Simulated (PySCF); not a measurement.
Telling isomers of C₄H₁₇N₃Si₃ apart by NMR

Single conformer, no solvent, relativity neglected, rapidly exchanging positions averaged. PBE0-D3(BJ)/def2-SVP geometry; shielding tensors at PBE0/pcSseg-1 (GIAO); PySCF 2.14.

Chemical shifts δ = σref − σ; TMS for 1H, 13C, all at this level. Where no couplings were computed, multiplicities follow the n + 1 count of equivalent neighbours, and m marks all less simple cases (inequivalent or close neighbours, rings, F or P nearby). Shifts are as computed. Against solution values, carbons near 30 ppm lie about +2 ppm off and those near 130 ppm about +5 ppm. Of 1211 compounds with measured shifts, 218 miss one by over three times the rms of a fit or turn the order of signals round; such compounds aren't used in these exercises. OH and NH positions are gas-phase values without hydrogen bonding to other molecules.

(1) Tabulate the signals of `CC(C)[Si@@H]1N[SiH2]N[Si@@H](C)N1`, `CC(C)(C)N1[SiH2]N[SiH2]N[SiH2]1` and their relative energies.

(2) What is the quickest way to tell CC(C)[Si@@H]1N[SiH2]N[Si@@H](C)N1 from CC(C)(C)N1[SiH2]N[SiH2]N[SiH2]1?

Answers

(1) 
```tsv
SMILES	carbon types	δC	δH	E rel. (kcal/mol)
CC(C)[Si@@H]1N[SiH2]N[Si@@H](C)N1	1×CH 3×CH3	19.0, 16.7, 16.7, -1.3	5.41 (m, 1H), 5.29 (m, 1H), 5.26 (m, 1H), 5.15 (m, 1H), 1.10 (d, 3H), 0.96 (d, 3H), 0.52 (br s, 1H), 0.39 (br s, 1H), 0.37 (m, 1H), 0.15 (d, 3H), 0.13 (br s, 1H)	0.0
CC(C)(C)N1[SiH2]N[SiH2]N[SiH2]1	1×C 3×CH3	52.9, 32.3	5.26 (s, 4H), 5.21 (s, 2H), 1.30 (s, 9H), 0.84 (br s, 2H)	26.0
```

Energies are electronic energies at PBE0/pcSseg-1 on these geometries, without zero-point or thermal terms, each for the one conformer computed, which needn't be the lowest.

(2) Count the carbon signals: 4 against 2. The first has an sp3 CH bonded to Si at 19.0 ppm, the second a fully substituted sp3 carbon bonded to N (C) at 52.9 ppm.

Of two timed runs behind this (PBE0/pcSseg-1 NMR shielding; inputs of 27 atoms), the shorter took 3.7 min of wall time and the longer 3.9 min, on one thread of Intel Xeon at 2.5 GHz. The hosts were shared with other jobs, which can slow a run.
